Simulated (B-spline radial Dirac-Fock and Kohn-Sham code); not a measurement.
## Core-level shifts of plutonium with charge state

Calculated with a B-spline atomic structure program, using ΔSCF Dirac-Fock with Breit, self-energy and vacuum polarisation, finite nucleus, configuration average. Each ion is free and in its tabulated ground configuration. Correlation energy is missing from these numbers.

Reference: Pu⁴⁴⁺, [Kr] 4d10 4f4, with 1s 123718.0 eV, 2p1/2 24196.7 eV, 3p1/2 7455.6 eV, 3p3/2 6458.3 eV, 4p1/2 3113.1 eV. Shifts from it, in eV (a dash: the subshell is empty, belongs to an open shell averaged over j, or its hole state is left out as unreliable):

```
  ion  configuration      1s   2p1/2   3p1/2   3p3/2   4p1/2
Pu⁴⁵⁺  [Kr] 4d10 4f3       ?       ?       ?       ?       ?
Pu⁴⁶⁺  [Kr] 4d10 4f2  +181.2  +184.4  +184.0  +181.6  +151.9
Pu⁴⁷⁺  [Kr] 4d10 4f1  +274.0  +278.8  +277.9  +274.3  +229.1
Pu⁴⁸⁺      [Kr] 4d10  +368.1  +374.7  +373.2  +368.2  +307.1
Pu⁴⁹⁺       [Kr] 4d9  +470.8  +476.6  +465.5  +458.6  +380.4
Pu⁵⁰⁺       [Kr] 4d8  +574.7  +579.6  +558.7  +549.9  +454.2
Pu⁵¹⁺       [Kr] 4d7  +679.8  +683.9  +652.8  +642.0  +528.7
```

Q: Give the missing shifts for Pu⁴⁵⁺.

A: 1s +89.9, 2p1/2 +91.5, 3p1/2 +91.3, 3p3/2 +90.2, 4p1/2 +75.5 (eV).
